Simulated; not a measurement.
At74+, 11 electrons, occupied as [Ne] 3s1.

Calculated with a radial shooting solver on a logarithmic mesh with Libxc functionals: scalar-relativistic Kohn-Sham, exchange-only LDA, spin-polarised, spherical densities, point nucleus; open shells are filled with parallel spins first (spin-orbit coupling, left out, can overturn this in heavy ions).

Energy parts (hartree):
total: -15447.3227
kinetic: 18465.0910
electron-nucleus: -34794.9013
Hartree: 1037.4768
exchange: -154.9892

Orbitals (lengths in bohr, moments of r in powers of bohr; r(90%) holds 90 % of the orbital's charge):
1s up: occ. 1; eigenvalue (hartree) -3784.841; <r> 0.01527; <r^2> 0.0003246; <1/r> 107.4; r(90%) 0.0281
1s down: occ. 1; eigenvalue (hartree) -3784.602; <r> 0.01527; <r^2> 0.0003246; <1/r> 107.4; r(90%) 0.0281
2s up: occ. 1; eigenvalue (hartree) -886.1942; <r> 0.06347; <r^2> 0.004773; <1/r> 25.59; r(90%) 0.0986
2s down: occ. 1; eigenvalue (hartree) -885.9558; <r> 0.06345; <r^2> 0.004770; <1/r> 25.60; r(90%) 0.0985
2p up: occ. 3; eigenvalue (hartree) -792.4150; <r> 0.05782; <r^2> 0.004078; <1/r> 22.16; r(90%) 0.0941
2p down: occ. 3; eigenvalue (hartree) -792.1952; <r> 0.05780; <r^2> 0.004075; <1/r> 22.17; r(90%) 0.0941
3s up: occ. 1; eigenvalue (hartree) -366.0855; <r> 0.1525; <r^2> 0.02653; <1/r> 10.38; r(90%) 0.222
3s down: occ. 0; eigenvalue (hartree) -364.5740; <r> 0.1524; <r^2> 0.02651; <1/r> 10.39; r(90%) 0.222

The highest occupied level is 3s up at -9961.7 eV. The density falls to 0.001 e/bohr^3 at r = 0.43 bohr. Spin moment in Bohr magnetons: 1.

Run time: the run behind this took 0.1 s on one thread (processor not recorded).
